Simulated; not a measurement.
All-electron atom: Ce in [Xe] 4f1 5d0.5 6s2 6p0.5 (fractional occupations, a model configuration).

Calculated with a radial shooting solver on a logarithmic mesh with Libxc functionals: scalar-relativistic Kohn-Sham, BLYP, spin-polarised, spherical densities, point nucleus; open shells are filled with parallel spins first (spin-orbit coupling, left out, can overturn this in heavy ions).

Energy parts (hartree):
part                       energy
total                  -8861.1754
kinetic                 9392.8694
electron-nucleus      -21461.3049
Hartree                 3417.1469
exchange-correlation    -209.8868

Orbitals (lengths in bohr, moments of r in powers of bohr):
| orbital | occ. | eigenvalue (hartree) | <r> |
|---|---|---|---|
| 1s up | 1 | -1480.183 | 0.02457 |
| 1s down | 1 | -1480.183 | 0.02457 |
| 2s up | 1 | -237.0386 | 0.1052 |
| 2s down | 1 | -237.0380 | 0.1052 |
| 2p up | 3 | -212.3041 | 0.09236 |
| 2p down | 3 | -212.3036 | 0.09236 |
| 3s up | 1 | -51.07279 | 0.2787 |
| 3s down | 1 | -51.06338 | 0.2787 |
| 3p up | 3 | -43.20830 | 0.2767 |
| 3p down | 3 | -43.19889 | 0.2767 |
| 3d up | 5 | -32.03415 | 0.2536 |
| 3d down | 5 | -32.02656 | 0.2536 |
| 4s up | 1 | -10.37714 | 0.6373 |
| 4s down | 1 | -10.34884 | 0.6373 |
| 4p up | 3 | -7.81019 | 0.6749 |
| 4p down | 3 | -7.78172 | 0.6749 |
| 4d up | 5 | -4.11719 | 0.7445 |
| 4d down | 5 | -4.08857 | 0.7445 |
| 5s up | 1 | -1.54746 | 1.512 |
| 5s down | 1 | -1.52445 | 1.515 |
| 5p up | 3 | -0.90432 | 1.751 |
| 5p down | 3 | -0.88371 | 1.756 |
| 4f up | 1 | -0.25561 | 1.093 |
| 4f down | 0 | -0.22872 | 1.101 |
| 6s up | 1 | -0.15898 | 4.176 |
| 5d up | 0.5 | -0.14898 | 2.801 |
| 6s down | 1 | -0.14831 | 4.226 |
| 5d down | 0 | -0.13435 | 2.839 |
| 6p up | 0.5 | -0.06163 | 5.646 |
| 6p down | 0 | -0.05414 | 5.843 |

The highest occupied level is 6p up at -1.677 eV. The configuration is held as typed, so some empty levels lie below it. The density falls to 0.001 e/bohr^3 at r = 5.56 bohr.

The calculation behind this needed 0.43 s (wall time) on one thread of Arm Neoverse N1. The host was shared, so the time is rough.
